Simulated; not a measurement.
Results of a calculation; reference values are marked as such.
All-electron atom: Fr10+ in [Xe] 4f14 5d(3/2: 3, 5/2: 6). Level of theory: Dirac Kohn-Sham, relativistic LDA (MacDonald-Vosko exchange, VWN5 correlation), spin-unpolarised, spherical densities, finite nucleus; Fermi nuclear charge, rms radius 5.6951 fm (a radial shooting solver on a logarithmic mesh with Libxc functionals).

Normalised radial functions P(r) = r R(r) (large component), r in bohr:

```
   r/bohr * 5s1/2, o 5d5/2 (the largest magnitude, 1.41, reaches the edge; | marks zero, & curves that meet)
 0.002272                             o   *
 0.002603                             o   *
 0.002982                             o   *
 0.003417                             o    *
 0.003914                             o    *
 0.004485                             o    *
 0.005138                             o    *
 0.005886                             o    *
 0.006744                             o    *
 0.007788                             o    *
 0.008923                             o   *
  0.01022                             o   *
  0.01171                             o  *
  0.01342                             o *
  0.01537                             o*
  0.01761                             *o
  0.02018                           * |o
  0.02312                          *  |o
  0.02649                        *    |o
  0.03035                       *     | o
  0.03477                      *      |  o
  0.03983                     *       |  o
    0.046                      *      |   o
   0.0527                       *     |    o
  0.06038                          *  |     o
  0.06917                             *      o
  0.07925                             |   *   o
   0.0908                             |      *o
    0.104                             |       o *
   0.1192                             |      o   *
   0.1365                             |    o    *
   0.1564                             | o   *
   0.1792                            o*
   0.2053                       *o    |
   0.2352                 *  o        |
   0.2717             *   o           |
   0.3113               * o           |
   0.3566                   o*        |
   0.4086                      o      *
   0.4681                            o|         *
   0.5363                             |     o            *
   0.6144                             |            o           *
   0.7039                             |                 o        *
   0.8064                             |                     o  *
   0.9239                             |                    *o
    1.059                             |              *     o
    1.213                             |        *        o
    1.401                             |    *       o
    1.605                             | *      o
    1.838                             |*   o
    2.106                             *  o
    2.413                             *o
    2.765                             &
    3.167                             &
```

5s1/2: eigenvalue -360.07 eV, 4 radial nodes at r = 0.0171, 0.0696, 0.180, 0.411 bohr, <r> = 0.746 bohr, 90 % of the charge inside 1.05 bohr. 5d5/2: eigenvalue -190.98 eV, 2 radial nodes at r = 0.171, 0.475 bohr, <r> = 0.992 bohr, 90 % of the charge inside 1.44 bohr.

Timing: the run behind this took 0.2 s on one thread (processor not recorded).
